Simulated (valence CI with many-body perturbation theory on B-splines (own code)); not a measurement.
Values are calculated unless marked as measured or tabulated.
Sensitivity of CI+MBPT for No81+

Method: relativistic CI+MBPT: three valence electrons over a frozen Dirac-Fock core [Ar], radial functions for each j: 6 s, 6 p, 5 d, 5 f, 1 g, with the one-electron correlation potential Σ1 (screened to all orders), the two-electron term Σ2, the three-electron term Σ3, Breit, model QED; selected single and double excitations, second order for the rest, scaled by the run's own slope (own B-spline code, finite nucleus).

No measured spectrum was set against this ion. As an estimate, large intervals hold to a few tenths of a per cent, small ones and those within an open d or f shell to about a per cent. The list stops below the first excitations out of the core. Only levels of the ground parity were solved; by the run's estimate the other parity begins above the list, which can be wrong where configurations are misplaced.

The reference run has the lowest level (3d3/2^3) J=3/2 and an ionisation energy of 11406.9 eV. Its largest variational space holds 1995 state functions.

Levels are named by their leading jj configuration (3d3/2^4 stands for four electrons in 3d with j = 3/2), which in mixed levels can hold well under half, so a name can repeat and another be missing.

Changed runs:
A. shift of the energy in Σ1 (hartree) 0 → 78.4
B. shift of the energy in Σ1 (hartree) 0 → -58.8
C. selection threshold (hartree) 2e-08 → 1e-05; shift of the energy in Σ1 (hartree) 0 → 39.2
D. logarithmic knot step 0.27 → 0.8 (bad on purpose)

Excitation energies of the reference run in cm⁻¹, and shifts in cm⁻¹:

```csv
Level,Reference,A,B,C,D
(3d3/2^2 3d5/2) J=5/2,2572410,+2071,+124926,+2071,-31
(3d3/2^2 3d5/2) J=3/2,2644460,+2068,+124764,+2069,-32
(3d3/2^2 3d5/2) J=9/2,2667660,+2070,+124816,+2070,-31
(3d3/2^2 3d5/2) J=7/2,2688290,+2075,+125099,+2074,-31
(3d3/2^2 3d5/2) J=1/2,2709140,+2069,+124830,+2069,-32
Ionisation energy (eV),11406.9,+0.26,-6.0,+0.26,-0.041
```

Run times: 5 timed runs behind this took 9.5 to 15 s of wall time each (median 14 s), on one thread of Arm Neoverse V2. The hosts were shared with other jobs, which can slow a run.
